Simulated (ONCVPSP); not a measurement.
## Sb: ONCV pseudisation with PBE, fully relativistic reference atom.

ONCVPSP 4.0.1 input, shortened (lines: element, Z, core and valence counts, functional; n l f; lmax; l rc ep ncon nbas qcut; lloc lpopt rc5 dvloc0; l nproj debl; icmod fcfact rcfact), PBE, fully relativistic:

```
  Sb 51.00    6    5        4      upf
    1    0    2.00
    2    0    2.00
    2    1    6.00
    3    0    2.00
    3    1    6.00
    3    2   10.00
    4    0    2.00
    4    1    6.00
    4    2   10.00
    5    0    2.00
    5    1    3.00
    2
    0    1.20    0.00    4    7    9.60
    1    1.65    0.00    4    8    9.00
    2    1.55    0.00    4    8    9.30
    4    5    1.10   -1.50
    0    2    2.10
    1    2    1.50
    2    1    1.60
    0    0.00    0.00
```

Open shells are filled in proportion to 2j + 1.

All-electron outer shells of the reference configuration (PBE, scalar-relativistic, ld1.x):

```json
{"shell": "3p", "level (eV)": "-750.40", "outermost node (bohr)": "0.13", "outermost maximum (bohr)": "0.29"}
{"shell": "3d", "level (eV)": "-515.87", "outermost node (bohr)": "–", "outermost maximum (bohr)": "0.24"}
{"shell": "4s", "level (eV)": "-148.83", "outermost node (bohr)": "0.39", "outermost maximum (bohr)": "0.73"}
{"shell": "4p", "level (eV)": "-101.79", "outermost node (bohr)": "0.39", "outermost maximum (bohr)": "0.76"}
{"shell": "4d", "level (eV)": "-33.51", "outermost node (bohr)": "0.38", "outermost maximum (bohr)": "0.84"}
{"shell": "5s", "level (eV)": "-12.83", "outermost node (bohr)": "0.95", "outermost maximum (bohr)": "1.90"}
{"shell": "5p", "level (eV)": "-4.83", "outermost node (bohr)": "1.04", "outermost maximum (bohr)": "2.35"}
```

Estimate the cutoffs (Ha) at which the residual kinetic energy of the hardest occupied pseudo-wave falls to 1 and 0.1 mHa per electron.

38 Ha and 44 Ha.

What does a ghost test show?

No bound ghost flagged; GHOST(+) flagged for s at 416.3 eV.

Tests: 4s2 4p6 4d10 5s2 5p2; 4s2 4p6 4d10 5s2 5p1; 4s2 4p6 4d10 5s2 5p0; 4s2 4p6 4d10 5s1 5p3. Which has the largest error in its energy relative to the reference configuration, and how large is it?

4s2 4p6 4d10 5s2 5p0, with -1.3 meV (all-electron minus pseudo) on +48.76 eV.

Time and hardware: the ONCVPSP run behind this took 5.1 s of wall time on one thread (processor not recorded).
